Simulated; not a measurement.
Results of a calculation; reference values are marked as such.
Question: The mean radii <r> (bohr) of the occupied orbitals of an atom or ion are listed with their occupations. Level of theory: scalar-relativistic Kohn-Sham, LB94 model potential, spin-polarised, spherical densities, finite nucleus; Fermi nuclear charge, rms radius of each element as measured or else 0.836 A^(1/3) + 0.57 fm (a radial shooting solver on a logarithmic mesh with Libxc functionals).

| orbital | occ. | <r> |
|---|---|---|
| 1s | 2 | 0.01386 |
| 2s | 2 | 0.05817 |
| 2p | 6 | 0.05402 |
| 3s | 2 | 0.1500 |
| 3p | 6 | 0.1538 |
| 3d | 10 | 0.1398 |
| 4s | 2 | 0.3249 |
| 4p | 6 | 0.3488 |
| 4d | 10 | 0.3607 |
| 4f | 14 | 0.3541 |
| 5s | 2 | 0.6469 |
| 5p | 6 | 0.7076 |

Name the element and its charge. Open shells, if any, are filled with parallel spins first.

Answer: Z = 91, protactinium, charge +23: Pa23+ in [Xe] 4f14. The 1s radius gives Z: for a bare nucleus <r> = (2 gamma + 1)/(2Z) with gamma = sqrt(1 - (Z/c)^2), 0.01371 bohr for Z = 91, and screening makes it slightly larger (0.01386 here). The occupations add up to 68, and the charge is Z minus that.

The calculation behind this took 0.26 s (wall time) on one thread (processor not recorded).
